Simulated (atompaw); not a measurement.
Building the PAW (atompaw) potential for F (Z = 9) (LDA (PW92), non-relativistic).

The input file (atompaw 4.2.0.5):

```
F 9
LDA-PW loggrid 1500 logderivrange -4 5 226
2 2 0 0 0 0
2 1 5
0 0 0
c
v
v
1
1.30 1.15 1.30 1.25
y
2.15
n
y
1.6
n
custom rrkj gramschmidtortho besselshape
bessel
0.85
0.85
1.30
1.30
PWSCFOUT
UPFDX 0.0125d0 UPFXMIN -7.d0 UPFZMESH 9.d0
END
```

Command:

```bash
atompaw < F.input > F.log
```

The program printed (summary file):

```
[... start of the log left out ...]
   2  1      5.0000000E+00 -8.3090109E-01

 Total energy
   Total                    :     -198.19336699133905
   Valence                  :      -57.88421132601941

 PAW parameters:
       lmax =            1
         rc =    1.3008375261375502
        irc =          961
   rc_shape =    1.1510459742267116
    rc_vloc =    1.3008375261375502
    rc_core =    1.2520460186999876
   Vloc: truncated form - Vps(r)=A.sin(qr)/r for r<rc
   Projector type: RRKJ pseudization + Gram-Schmidt ortho.
   Bessel compensation charge shape zeroed at   1.1510E+00

 Number of basis functions     4
 No.   n  nodes  l      Energy         Cp coeff         Occ
  1    2    1    0   -0.2173366E+01  0.1000000E+01  0.2000000E+01
  2  999    2    0    0.2150000E+01 -0.2352905E-02  0.0000000E+00
  3    2    0    1   -0.8309011E+00  0.1000000E+01  0.5000000E+01
  4  999    1    1    0.1600000E+01  0.1016194E+00  0.0000000E+00

 Eigenvalues of overlap operator (in the basis of projectors):
    1       -2.90432302E+02
    2        3.69633665E-02
    3        1.55559757E+00
    4        4.59224457E+00

The overlap operator has at least one negative eigenvalue!
It might be not positive definite...
Program is stopping.
This probably means that your projectors are too similar
or that your PAW basis is incomplete.
Advice: try to change your input parameters (f.i. : reference energies).
```

The run stopped because the overlap operator built from these waves and projectors is not positive definite.

The run took about 0.11 s on one core of a shared server CPU.
